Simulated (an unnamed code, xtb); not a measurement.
One start relaxed at several levels (xtb for GFN2-xTB, else the unnamed code in def2-TZVP; correlated levels with the program's default frozen cores; the unnamed code runs restricted): H6O2Si2 (intended: SMILES O[SiH](O)[SiH3]), H9 moved onto O3.

```xyz
10

O      1.0729    -1.5718    -0.4810
Si     0.4672    -0.1225     0.2098
O     -1.0435    -0.4341     0.9624
Si     0.1988     1.4062    -1.3961
H      1.2270    -2.1713     0.2919
H      1.4213     0.3819     1.2091
H     -1.2782     0.4157     1.4133
H     -0.7527     0.9006    -2.3966
H     -0.9906    -1.4523     0.9923
H     -0.3224     2.6475    -0.8050
```
Charge 0, spin multiplicity 1.

MP2 started from a stationary point reached with PBE/def2-TZVP. Bonds are judged by distance (1.2 times the sum of covalent radii, 1.32 for bridging hydrogen, 1.5 where pieces are held stiffly; atoms across a flat four-ring of two O, N, S or halogen bridges, and doubly bridged s-block atoms, are not joined).

| level | first stationary point | lowering from it (kcal/mol) | final structure | point group | O–Si bonds (Å) | Si–Si bonds (Å) | O–H bonds (Å) | lowest mode (cm⁻¹) | rough cost (core-s, shared machine) |
|---|---|---|---|---|---|---|---|---|---|
| GFN2-xTB | minimum of the loosely bound pieces | 0.0 | complex of H4OSi2 + H2O (closest contact O···H 2.4 Å), O.O[SiH]=[SiH2] | C1 | 1.645 | 2.213 | 0.954 to 0.960 | 66 | - |
| PBE | minimum | 0.0 | lost Si–H; formed O–H (bonds: 3 H–O, 3 H–Si, 2 O–Si, 1 Si–Si) | C1 | 1.659 to 2.030 | 2.313 | 0.970 to 1.003 | 136 | 300 |
| PBE0 | minimum | 0.0 | lost Si–H; formed O–H (bonds: 3 H–O, 3 H–Si, 2 O–Si, 1 Si–Si) | C1 | 1.656 to 1.974 | 2.290 | 0.959 to 0.978 | 101 | 400 |
| MP2 | minimum | 0.0 | O[Si@H]([OH2+])[SiH2-] | C1 | 1.645 to 1.979 | 2.296 | 0.963 to 0.984 | 139 | 900 (from a pre-relaxed start) |

GFN2-xTB: Another start of this set ends 78.3 kcal/mol lower at this level (the intended structure, SMILES O[SiH](O)[SiH3]; C1).
GFN2-xTB: Distances between the pieces and their soft modes are only loosely converged.
PBE: Another start of this set ends 54.2 kcal/mol lower at this level (the intended structure, SMILES O[SiH](O)[SiH3]; C1).
PBE0: Another start of this set ends 58.6 kcal/mol lower at this level (the intended structure, SMILES O[SiH](O)[SiH3]; C1).
MP2: Another start of this set ends 65.1 kcal/mol lower at this level (the intended structure, SMILES O[SiH](O)[SiH3]; Cs).
